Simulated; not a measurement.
Ionisation ladder of potassium, from K X to K XV. Each ion is in the ground configuration listed by NIST, and IE = E(next ion) - E(this ion). Method: scalar-relativistic Kohn-Sham, SCAN, spin-polarised, spherical densities, finite nucleus; open shells are filled with parallel spins first; meta-GGA in the generalised Kohn-Sham scheme; Fermi nuclear charge, rms radius 3.4349 fm; computed with a radial shooting solver on a logarithmic mesh with Libxc functionals.

species  configuration  E (hartree)  IE, Delta-SCF (eV)  IE, NIST (eV)       kind  error (eV)
K X               [Ne]   -573.98248              507.54          503.7  semi-emp.        +3.9
K XI      [He] 2s2 2p5   -555.33080              567.42            566  semi-emp.        +1.8
K XII     [He] 2s2 2p4   -534.47861              627.23            631  semi-emp.        -3.9
K XIII    [He] 2s2 2p3   -511.42836              721.39          714.7  semi-emp.        +6.7
K XIV     [He] 2s2 2p2   -484.91759              789.98          786.3  semi-emp.        +3.7
K XV      [He] 2s2 2p1   -455.88651              858.09          860.9  semi-emp.        -2.8

Reference values: NIST Atomic Spectra Database (exp. = measured, semi-emp. = semi-empirical, theory = theoretical value adopted there). Errors are taken from the NIST values before rounding. The ionisation energy per charge of the ion left behind rises most, in proportion, at K XIII ([He] 2s2 2p3), from 52.269 to 55.492 eV. Against the entries that are not theoretical the mean signed error is +0.3 % and the largest +0.9 %. Open shells are spherical and high-spin; term and fine-structure splittings are not resolved.

Cost: 7 timed runs behind this took 0.09 to 0.15 s of wall time each (median 0.11 s), on one thread (processor not recorded).
